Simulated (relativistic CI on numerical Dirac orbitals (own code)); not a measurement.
**Slater and spin-orbit integrals, Bk⁸⁸⁺**

Calculated at this level of theory: Dirac-Coulomb-Breit CI, KLI orbitals optimised for each configuration, QED by a radiative potential, unscaled Slater integrals (own radial code, finite nucleus).

Slater integrals F^k, G^k are unscaled and averaged over j, outside the closed core 1s2; ζ comes from projecting the Hamiltonian with its Breit term on Σ l·s of the shell.

- 2s2 2p5: ζ(2p) = 2.7453e+07 cm⁻¹; <r>(2p) = 0.04791, <r^2>(2p) = 0.002849 (bohr units).
- 2s2 2p4 3s: F^2(2p,2p) = 1.9107e+06, ζ(2p) = 2.7692e+07, G^1(2p,3s) = 220580 cm⁻¹; <r>(2p) = 0.04772, <r^2>(2p) = 0.002826, <r>(3s) = 0.1242, <r^2>(3s) = 0.01778 (bohr units).
- 2s2 2p4 3p: F^2(2p,2p) = 1.9099e+06, ζ(2p) = 2.7694e+07, F^2(2p,3p) = 560790, G^0(2p,3p) = 239900, G^2(2p,3p) = 249350, ζ(3p) = 7.8677e+06 cm⁻¹; <r>(2p) = 0.04773, <r^2>(2p) = 0.002828, <r>(3p) = 0.125, <r^2>(3p) = 0.01828 (bohr units).

Averages of the first 10 configurations, taken without configuration mixing, which lowers the lowest level and can move excited configurations by several eV; other configurations of the list can lie among them:

```json
{"Configuration": "2s2 2p5", "Parity": "odd", "States": "6", "Average energy above the lowest level (eV)": "1703.5"}
{"Configuration": "2s 2p6", "Parity": "even", "States": "2", "Average energy above the lowest level (eV)": "5860.2"}
{"Configuration": "2s2 2p4 3s", "Parity": "even", "States": "30", "Average energy above the lowest level (eV)": "17858.2"}
{"Configuration": "2s2 2p4 3p", "Parity": "odd", "States": "90", "Average energy above the lowest level (eV)": "19050.5"}
{"Configuration": "2s2 2p4 3d", "Parity": "even", "States": "150", "Average energy above the lowest level (eV)": "19930.7"}
{"Configuration": "2p6 3s", "Parity": "even", "States": "2", "Average energy above the lowest level (eV)": "26183.0"}
{"Configuration": "2p6 3p", "Parity": "odd", "States": "6", "Average energy above the lowest level (eV)": "27354.8"}
{"Configuration": "2p6 3d", "Parity": "even", "States": "10", "Average energy above the lowest level (eV)": "28236.4"}
{"Configuration": "2s 2p5 3s", "Parity": "odd", "States": "24", "Average energy above the lowest level (eV)": "21975.5"}
{"Configuration": "2s 2p5 3p", "Parity": "even", "States": "72", "Average energy above the lowest level (eV)": "23157.6"}
```

Run time: the run behind this took 1 s on one thread (processor not recorded).
